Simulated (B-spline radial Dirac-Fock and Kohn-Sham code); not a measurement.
Form factor and incoherent scattering function of Rn⁷⁴⁺

System: Rn⁷⁴⁺ in the configuration 1s2 2s2 2p6 3s2.

Method: relativistic Hartree-Fock (Dirac-Fock) wave functions, averaged over the configuration. Computed with a B-spline atomic structure program. f₀ is the Fourier transform of the spherical electron density, S the Waller-Hartree incoherent function, and s = sin θ/λ.

```csv
s (Å⁻¹),f₀,S
0,12.000,0.000
0.04,11.999,0.002
0.05,11.998,0.003
0.06,11.998,0.004
0.08,11.996,0.007
0.1,11.994,0.010
0.11,11.992,0.012
0.14,11.988,0.020
0.17,11.982,0.030
0.2,11.975,0.041
0.25,11.961,0.064
0.3,11.944,0.092
0.36,11.920,0.131
0.44,11.880,0.194
0.53,11.827,0.278
0.64,11.750,0.399
0.77,11.642,0.564
0.94,11.475,0.810
1.13,11.257,1.114
1.37,10.944,1.524
1.66,10.519,2.029
2.01,9.965,2.614
```

f₀ starts at the number of electrons, 12. The sum of ⟨r²⟩ over the electrons is 0.08480 bohr².
